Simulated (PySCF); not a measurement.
The numbers below are computed, except where a source is named.
Ge2H4ClO2

The system: Ge2H4ClO2, a small molecule (built as: Ge site whose three back bonds go to OGeH3, OH, Cl); neutral, doublet. The structure, one conformer, was relaxed in the gas phase by PBE0-D3(BJ)/def2-SVP. No frequency run checks that it is a minimum.

SMILES: [OH][Ge]([Cl])[O][GeH3]

Coordinates in Å:
```
Ge1     1.469    0.361   -0.582
O2      0.107   -0.568    0.053
Ge3    -1.667   -0.370   -0.128
O4      2.828   -0.084    0.465
Cl5     1.083    2.496   -0.314
H6     -1.989    1.124   -0.288
H7     -2.268   -0.956    1.156
H8     -2.107   -1.169   -1.367
H9      2.589   -0.856    0.997
```

EPR values by unrestricted B3LYP, IGLO-III on Cl O, def2-TZVP-core on Ge, pcH-1 on H (-core: s and p functions uncontracted, three tight s functions added).

Problem. Predict g and the largest hyperfine couplings. Where does the spin sit?

Solution. g = 1.9988, 2.0020, 2.0035. The spin sits on Ge1 (63 %, bonded to 1 Cl + 2 O) by Mulliken populations.
| atom | isotope | isotropic (MHz) | dipolar, principal values (MHz) |
| --- | --- | --- | --- |
| Ge1 | 73Ge | -493.5 | -39.3, 19.3, 20.0 |
| Cl5 | 35Cl | 40.5 | -34.1, -33.7, 67.8 |
| O4 | 17O | -53.7 | -41.7, 20.5, 21.1 |
| O2 | 17O | -44.0 | -41.3, 20.1, 21.2 |
| H9 | 1H | 0.7 | -10.9, -2.5, 13.3 |
| H7 | 1H | 9.9 | -1.1, -0.8, 1.8 |

Problem. How do the isotropic couplings move with BHandHLYP?

Solution. Ge1 -493.5 to -521.1 MHz, Cl5 40.5 to 42.9 MHz, O4 -53.7 to -58.2 MHz, O2 -44.0 to -49.4 MHz.

Hyperfine couplings lack scalar relativity, which matters from Cu on.

The 2 runs behind this took 11 min in all, one thread each of Arm Neoverse V1 on a shared host, launched as `OMP_NUM_THREADS=1 python cluster_run.py task.json out`.
